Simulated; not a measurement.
Exchange energies: the exact (Fock) value of the Kohn-Sham orbitals and density-functional approximations, as 100 (|E| - |E exact|)/|E exact|, negative where the magnitude is too small. Species: Ra2+ [Rn]; Hg+ [Xe] 4f14 5d10 6s1; As15+ [Ar]. Method: non-relativistic Kohn-Sham, LDA (Slater exchange, Perdew-Wang correlation), spin-polarised, spherical densities, point nucleus; computed with a radial shooting solver on a logarithmic mesh with Libxc functionals. Every spin shell is full or empty, so the densities are truly spherical. Functionals are evaluated on that one density, not self-consistently.

functional           Ra2+       Hg+     As15+
exact (hartree)  -401.012  -344.827  -65.4332
LDA                 -3.69     -3.78     -6.80
B88                 +0.02     +0.09     +0.09
PBE                 -0.38     -0.32     -0.46
revPBE              -0.30     -0.24     -0.14
RPBE                -0.27     -0.20     -0.04
PW91                0.00     +0.07     -0.03
PW86                -0.46     -0.37     +0.29
AM05                -3.51     -3.58     -6.03
SOGGA               -1.78     -1.78     -3.04
EV93                -0.59     -0.49     +0.62
TPSS                -0.49     -0.41     +0.13
revTPSS             -0.93     -0.88     -0.63
SCAN                +0.01     +0.07     +0.30
Tao-Mo              -0.87     -0.81     -0.36

Cost: 3 timed runs behind this needed 0.19 to 0.46 s of wall time each, on one thread (processor not recorded).
